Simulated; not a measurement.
Species: the fluorine ion F+. Configuration: [He] 2s1.75 2p4 3d0.25 (fractional occupations, a model configuration). Calculated with a radial shooting solver on a logarithmic mesh with Libxc functionals: non-relativistic Kohn-Sham, exchange-only r2SCAN, spin-unpolarised, spherical densities, point nucleus; meta-GGA in the generalised Kohn-Sham scheme.

Normalised radial functions P(r) = r R(r), r in bohr:

r,3p
0.007245,0.0002
0.009509,0.0004
0.01238,0.0007
0.01625,0.0011
0.02116,0.0019
0.02778,0.0032
0.03617,0.0052
0.04748,0.0085
0.06182,0.0135
0.08115,0.0214
0.1057,0.0327
0.1387,0.0492
0.1806,0.0704
0.237,0.0971
0.3087,0.1258
0.4051,0.1525
0.5276,0.1668
0.6925,0.1587
0.9017,0.1182
1.184,0.0387
1.541,-0.0690
2.023,-0.1977
2.634,-0.3328
3.457,-0.4443
4.502,-0.4728
5.909,-0.3951
7.694,-0.2589
10.1,-0.1192
13.15,-0.0360
17.26,-0.0057
22.48,-0.0005

3p (empty): eigenvalue -4.469 eV, 1 radial node at r = 1.31 bohr, <r> = 5.09 bohr, 90 % of the charge inside 7.74 bohr.

The calculation behind this took 0.05 s of wall time on one thread (processor not recorded).
